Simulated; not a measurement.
Ra XXI, configuration [Xe] 4f14.

Method: Dirac Kohn-Sham, PBE, spin-unpolarised, spherical densities, finite nucleus; Fermi nuclear charge, rms radius 5.7211 fm; computed with a radial shooting solver on a logarithmic mesh with Libxc functionals.

Energy parts (eV):
part                       energy
total                  -677505.20
kinetic                 811403.01
electron-nucleus      -1702138.44
Hartree                 224788.46
exchange-correlation    -11558.22

Orbitals (lengths in bohr, moments of r in powers of bohr; r(max) is where P^2 peaks):
orbital,occ.,eigenvalue (eV),<r>,<1/r>,r(max)
1s1/2,2,-104350.4,0.01457,113.4,0.008784
2s1/2,2,-19525.50,0.06046,28.42,0.05190
2p1/2,2,-18831.46,0.04920,28.39,0.03743
2p3/2,4,-15755.85,0.05889,21.65,0.04585
3s1/2,2,-5170.811,0.1571,10.39,0.1462
3p1/2,2,-4852.947,0.1479,10.31,0.1356
3p3/2,4,-4151.823,0.1654,8.531,0.1524
3d3/2,4,-3635.827,0.1430,8.434,0.1176
3d5/2,6,-3490.221,0.1482,8.060,0.1221
4s1/2,2,-1590.173,0.3427,4.456,0.3260
4p1/2,2,-1448.145,0.3416,4.350,0.3222
4p3/2,4,-1268.154,0.3765,3.741,0.3552
4d3/2,4,-1038.137,0.3747,3.561,0.3436
4d5/2,6,-1004.430,0.3853,3.431,0.3532
4f5/2,6,-702.9898,0.3771,3.159,0.3034
4f7/2,8,-694.4418,0.3822,3.111,0.3076
5s1/2,2,-641.5017,0.6957,2.049,0.6728
5p1/2,2,-585.1504,0.7181,1.960,0.6909
5p3/2,4,-537.5814,0.7768,1.759,0.7516

The highest occupied level is 5p3/2 at -537.58 eV. The density falls to 0.001 e/bohr^3 at r = 1.71 bohr. Summed over all electrons, <r^2> = 10.65 bohr^2, which gives a Langevin (diamagnetic) susceptibility term of -8.44 x 10^-6 cm^3/mol. The electron density at the nucleus is 4.434e+06 e/bohr^3.

Timing: the calculation behind this took 0.2 s on one thread (processor not recorded).
